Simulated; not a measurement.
Results of a calculation; reference values are marked as such.
All-electron atom: the niobium ion Nb+ in [Kr] 4d4 (the NIST ground configuration). Code: a radial shooting solver on a logarithmic mesh with Libxc functionals. Model: scalar-relativistic Kohn-Sham, r2SCAN, spin-unpolarised, spherical densities, finite nucleus; meta-GGA in the generalised Kohn-Sham scheme; Fermi nuclear charge, rms radius 4.324 fm.

Unscreened Slater integrals over Kohn-Sham orbitals (hartree).

integral,value
"F0(4d,4d)",0.44648
"F2(4d,4d)",0.21620
"F4(4d,4d)",0.13852
"F0(4d,4p)",0.53323
"F2(4d,4p)",0.24545
"G1(4d,4p)",0.29705
"G3(4d,4p)",0.17904
"F0(4d,4s)",0.55041
"G2(4d,4s)",0.20455
"F0(4d,3d)",0.62136
"F2(4d,3d)",0.095187
"F4(4d,3d)",0.039101
"G0(4d,3d)",0.029715
"G2(4d,3d)",0.032812
"G4(4d,3d)",0.024528
"F0(4p,4p)",0.68962
"F2(4p,4p)",0.36216
"F0(4p,4s)",0.72718
"G1(4p,4s)",0.49176
"F0(4p,3d)",0.89607
"F2(4p,3d)",0.20068
"G1(4p,3d)",0.063810
"G3(4p,3d)",0.061266
"F0(4s,4s)",0.77235
"F0(4s,3d)",0.98526
"G2(4s,3d)",0.079365
"F0(3d,3d)",2.1051
"F2(3d,3d)",1.0344
"F4(3d,3d)",0.65664

Derived for the open shells (J is the average intra-shell exchange parameter used in DFT+U). 4d: Racah B = F2/49 - 5 F4/441 = 0.002842 hartree, C = 35 F4/441 = 0.01099 hartree, C/B = 3.87, F4/F2 = 0.641, J = (F2 + F4)/14 = 0.02534 hartree.

The calculation behind this took 0.13 s of wall time on one thread (processor not recorded).
